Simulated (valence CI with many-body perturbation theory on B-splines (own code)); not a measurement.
**Bk LXVII: electric-dipole lines**

Calculated by configuration interaction combined with many-body perturbation theory (CI+MBPT): three valence electrons over a frozen Dirac-Fock core [Ar] 3d10, radial functions for each j: 11 s, 11 p, 10 d, 8 f, 5 g, 2 h, with the one-electron correlation potential Σ1, the two-electron term Σ2, the three-electron term Σ3, Breit, model QED; selected CI, second order for the rest, scaled by the run's own slope (own B-spline code, finite nucleus).

No measured spectrum was set against this ion. As an estimate, large intervals hold to a few tenths of a per cent, small ones and those within an open d or f shell to about a per cent.

Lines 151 to 200 of 543 in falling wavelength, among levels below 1927.5 eV, chosen from the strongest by gf and those to the six lowest levels. Wavelengths and rates use the calculated energies. Electric multipoles are in the length gauge, E1 and E2 with the static RPA response of the core. Weak lines are less certain than strong ones. Lines between different terms over intervals too small for the method are left out, as are lines whose strength nearly cancels. Where a level lies close to another of its J and parity, the split of strength between their lines is uncertain. The highest levels of a list are the least certain.

Levels are named by their leading jj configuration (3d3/2^4 stands for four electrons in 3d with j = 3/2), which in mixed levels can hold well under half, so a name can repeat and another be missing. Letters in brackets count levels of one name in rising energy.

```csv
λ vac (Å),Upper,Lower,A (s⁻¹),log gf,Branch %
38.53,(4s 4d5/2 4f5/2) J=1/2 [b],(4s 4p3/2 4f5/2) J=3/2 [b],1.12e+12,-0.30,49.6
38.46,(4s 4d5/2 4f7/2) J=9/2,(4s 4p3/2 4f7/2) J=7/2 [a],4.95e+11,0.04,32.5
38.45,(4s 4d5/2 4f5/2) J=11/2,(4s 4p3/2 4f7/2) J=9/2 [a],1.35e+12,0.56,66.9
38.41,(4s 4p1/2 4d5/2) J=3/2,(4s 4p1/2 4p3/2) J=3/2 [b],2.32e+11,-0.69,14.4
38.40,(4s 4d5/2^2) J=3/2,(4s 4p3/2 4d5/2) J=1/2,7.12e+11,-0.20,26.7
38.39,(4s 4d5/2 4f5/2) J=3/2 [b],(4s 4p3/2 4f5/2) J=5/2 [b],3.68e+11,-0.49,17.2
38.36,(4p1/2 4d3/2 4d5/2) J=5/2 [a],(4p1/2 4p3/2 4d3/2) J=5/2 [a],4.29e+11,-0.25,29.9
38.36,(4s 4d5/2^2) J=1/2,(4s 4p3/2 4d5/2) J=3/2 [b],1.25e+12,-0.26,50.5
38.28,(4p1/2 4d3/2 4d5/2) J=3/2 [b],(4p1/2 4p3/2 4d3/2) J=1/2 [b],2.56e+11,-0.65,3.1
38.27,(4s 4d3/2 4d5/2) J=3/2 [b],(4s 4p3/2 4d3/2) J=3/2 [b],6.16e+11,-0.27,8.0
38.26,(4p1/2 4d3/2 4d5/2) J=3/2 [a],(4p1/2 4p3/2 4d3/2) J=3/2 [a],5.67e+11,-0.30,43.6
38.23,(4s 4d5/2 4f5/2) J=9/2 [a],(4s 4p3/2 4f5/2) J=7/2 [a],1.08e+12,0.37,56.6
38.20,(4s 4d3/2 4d5/2) J=5/2 [a],(4s 4p3/2 4d3/2) J=5/2 [a],3.12e+11,-0.39,5.3
38.17,(4p1/2^2 4d5/2) J=5/2,(4p1/2^2 4p3/2) J=3/2,8.15e+11,0.03,78.1
38.15,(4p1/2 4d5/2^2) J=1/2,(4p1/2 4p3/2 4d5/2) J=3/2 [b],8.31e+11,-0.44,16.1
38.11,(4s 4d5/2^2) J=9/2,(4s 4p3/2 4d5/2) J=7/2 [a],1.19e+12,0.42,42.7
38.11,(4p1/2 4p3/2 4d5/2) J=3/2 [b],(4p1/2 4p3/2^2) J=1/2,8.57e+11,-0.13,15.9
38.11,(4s 4d3/2 4d5/2) J=5/2 [a],(4s 4p3/2 4d3/2) J=3/2 [a],1.85e+11,-0.62,3.1
38.09,(4s 4d3/2 4f5/2) J=1/2,(4p1/2 4p3/2 4d5/2) J=3/2 [b],5.64e+11,-0.61,8.6
38.06,(4p1/2 4p3/2 4d5/2) J=1/2,(4p1/2 4p3/2^2) J=1/2,1.13e+12,-0.31,25.0
38.04,(4s 4p3/2 4d5/2) J=5/2 [a],(4s 4p3/2^2) J=5/2,7.84e+11,0.01,37.9
38.00,(4p1/2 4d3/2 4d5/2) J=1/2,(4p1/2 4p3/2 4d3/2) J=1/2 [a],8.56e+11,-0.43,68.4
37.97,(4s 4d5/2 4f5/2) J=7/2 [a],(4s 4p3/2 4f5/2) J=5/2 [a],9.75e+11,0.23,46.7
37.97,(4p1/2 4d3/2 4d5/2) J=3/2 [b],(4p1/2 4p3/2 4d3/2) J=3/2 [b],3.33e+11,-0.54,4.0
37.93,(4s 4p3/2 4d5/2) J=1/2,(4s 4p3/2^2) J=1/2,1.22e+12,-0.28,70.6
37.76,(4s 4d5/2 4f5/2) J=9/2 [a],(4s 4d3/2 4d5/2) J=7/2 [b],2.43e+11,-0.29,12.7
37.73,(4s 4p1/2 4f5/2) J=5/2 [b],(4s 4p1/2 4d3/2) J=3/2 [b],4.81e+11,-0.21,59.8
37.72,(4s 4p1/2 4d5/2) J=7/2,(4s 4p1/2 4p3/2) J=5/2,8.56e+11,0.16,95.4
37.70,(4s 4d5/2 4f5/2) J=5/2 [a],(4s 4p3/2 4f5/2) J=3/2 [a],5.50e+11,-0.15,26.1
37.69,(4s 4d5/2^2) J=1/2,(4s 4p3/2 4d5/2) J=1/2,6.60e+11,-0.55,26.6
37.65,(4s 4d5/2 4f5/2) J=3/2 [a],(4s 4p3/2 4f5/2) J=1/2,3.51e+11,-0.53,16.1
37.62,(4s 4d5/2^2) J=5/2,(4s 4p3/2 4d5/2) J=3/2 [a],2.85e+11,-0.44,10.4
37.58,(4s^2 4d5/2) J=5/2,(4s^2 4p3/2) J=3/2,1.10e+12,0.15,100.0
37.50,(4s 4d5/2^2) J=7/2,(4s 4p3/2 4d5/2) J=7/2 [b],4.56e+11,-0.11,14.1
37.49,(4s 4d3/2 4d5/2) J=3/2 [a],(4s 4p3/2 4d3/2) J=1/2 [a],4.22e+11,-0.45,5.9
37.47,(4p1/2 4p3/2 4f5/2) J=5/2 [b],(4p1/2 4p3/2 4d3/2) J=3/2 [b],1.01e+12,0.11,16.0
37.45,(4s 4d3/2 4d5/2) J=3/2 [a],(4s 4p3/2 4d3/2) J=3/2 [a],4.65e+11,-0.41,6.5
37.45,(4p1/2 4p3/2 4f5/2) J=3/2 [b],(4p1/2 4p3/2 4d3/2) J=1/2 [b],6.46e+11,-0.27,12.2
37.41,(4s 4d5/2^2) J=5/2,(4s 4p3/2 4d5/2) J=7/2 [a],1.72e+11,-0.67,6.3
37.40,(4p1/2 4p3/2 4d5/2) J=5/2 [b],(4p1/2 4p3/2^2) J=5/2,2.20e+11,-0.56,3.5
37.40,(4p1/2 4d5/2^2) J=5/2,(4p1/2 4p3/2 4d5/2) J=5/2 [a],4.24e+11,-0.27,11.7
37.38,(4p1/2 4p3/2 4d5/2) J=7/2 [b],(4p1/2 4p3/2^2) J=5/2,1.54e+12,0.41,31.7
37.37,(4s 4d5/2 4f5/2) J=5/2 [b],(4s 4d3/2 4d5/2) J=3/2 [b],3.15e+11,-0.40,14.8
37.37,(4s 4d5/2 4f5/2) J=3/2 [a],(4s 4p3/2 4f5/2) J=5/2 [a],3.09e+11,-0.59,14.2
37.37,(4s 4p1/2 4d5/2) J=5/2 [a],(4s 4p1/2 4p3/2) J=3/2 [a],1.02e+12,0.11,95.3
37.35,(4s 4d5/2 4f5/2) J=7/2 [b],(4s 4d3/2 4d5/2) J=5/2 [b],3.25e+11,-0.26,14.3
37.29,(4s 4d5/2 4f5/2) J=1/2 [a],(4s 4p3/2 4f5/2) J=1/2,8.86e+11,-0.43,43.1
37.28,(4s 4p3/2 4d5/2) J=3/2 [b],(4s 4p3/2^2) J=1/2,9.32e+11,-0.11,12.2
37.27,(4p1/2 4p3/2 4f5/2) J=1/2,(4p1/2 4p3/2 4d3/2) J=1/2 [b],5.53e+11,-0.64,12.7
37.26,(4s 4p3/2 4d5/2) J=5/2 [b],(4s 4p3/2^2) J=3/2,1.88e+12,0.37,23.2
```

**Question.** How does gf follow from A for the line at 38.20 Å?

**Answer.** gf = 1.4992 × (2J+1)_upper × A / σ², with σ = 2617848 cm⁻¹ and 2J+1 = 6: gf = 0.409.

Cost: the run behind this took 83 s (wall time) on one thread of Arm Neoverse V2. The host was shared with other jobs, which can slow a run.
